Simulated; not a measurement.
Born–Oppenheimer molecular dynamics of BF3 + H2 (6 atoms, charge 0, multiplicity 1). It starts from a relaxed structure.

Computed with RKS PBE0/def2-SVP.

```json
{
 "ensemble": "NVE (velocity Verlet)",
 "time step": "1 fs",
 "steps asked": "100",
 "starting velocities drawn for": "300 K",
 "seed": "696284"
}
```

First frame:

```xyz
6
Properties=species:S:1:pos:R:3
H 0.146 -0.344 -1.846
H -0.491 0.069 -1.818
F 1.382 -0.025 0.736
B 0.086 0.068 0.910
F -0.616 -1.003 1.194
F -0.507 1.235 0.823
```

Q: What does the run give?

A: All steps were run.

| Property | Result |
| --- | --- |
| steps done | 100 |
| time covered | 100 fs |
| mean temperature over the second half | 170 K |
| spread of the potential energy over the second half | 4.3 meV per atom |
| mean potential energy of the second half above the start | 12.1 meV per atom |

The conserved energy stayed within 2 meV per atom of its start (net change 0.36 meV per atom), so the integration is sound. The temperature averaged 0.57 of the 300 K drawn at the start: a run that starts near a minimum puts about half its kinetic energy into the potential. A run of 0.1 ps of so small a system gives no equilibrium averages.

Q: What happens to the structure?

A: The same pairs are bonded in the first frame and the last. Pairs count as bonded within 1.25 times the sum of covalent radii (0.12 Å more for H–H). Another seed would give other details.

Q: How do temperature and energy run in time?

A: 
| time (fs) | T (K) | potential energy less start (eV) | conserved less start (meV/atom) |
| --- | --- | --- | --- |
| 0.0 | 300 | 0.000 | 0.00 |
| 3.0 | 223 | 0.046 | 1.04 |
| 6.0 | 150 | 0.088 | 1.83 |
| 9.0 | 153 | 0.085 | 1.49 |
| 12.0 | 209 | 0.049 | 0.24 |
| 15.0 | 201 | 0.052 | 0.14 |
| 18.0 | 163 | 0.076 | 0.90 |
| 21.0 | 156 | 0.084 | 1.55 |
| 24.0 | 153 | 0.085 | 1.55 |
| 27.0 | 198 | 0.056 | 0.51 |
| 30.0 | 244 | 0.030 | 0.25 |
| 33.0 | 238 | 0.036 | 0.65 |
| 36.0 | 174 | 0.073 | 1.25 |
| 39.0 | 125 | 0.100 | 1.63 |
| 42.0 | 187 | 0.063 | 0.78 |
| 45.0 | 223 | 0.042 | 0.40 |
| 48.0 | 190 | 0.060 | 0.51 |
| 51.0 | 144 | 0.086 | 0.93 |
| 54.0 | 119 | 0.103 | 1.59 |
| 57.0 | 151 | 0.084 | 1.12 |
| 60.0 | 176 | 0.068 | 0.64 |
| 63.0 | 215 | 0.046 | 0.32 |
| 66.0 | 218 | 0.046 | 0.57 |
| 69.0 | 157 | 0.083 | 1.58 |
| 72.0 | 165 | 0.079 | 1.48 |
| 75.0 | 215 | 0.049 | 0.79 |
| 78.0 | 234 | 0.035 | 0.14 |
| 81.0 | 163 | 0.073 | 0.35 |
| 84.0 | 82 | 0.122 | 1.55 |
| 87.0 | 108 | 0.110 | 1.73 |
| 90.0 | 155 | 0.081 | 0.98 |
| 93.0 | 199 | 0.053 | 0.08 |
| 96.0 | 211 | 0.047 | 0.14 |
| 99.0 | 173 | 0.074 | 1.39 |

The run took 3.2 min on 1 thread of Intel(R) Xeon(R) Platinum 8259CL CPU @ 2.50GHz (Skylake/Cascade Lake) (shared host), peak memory 0.13 GiB.
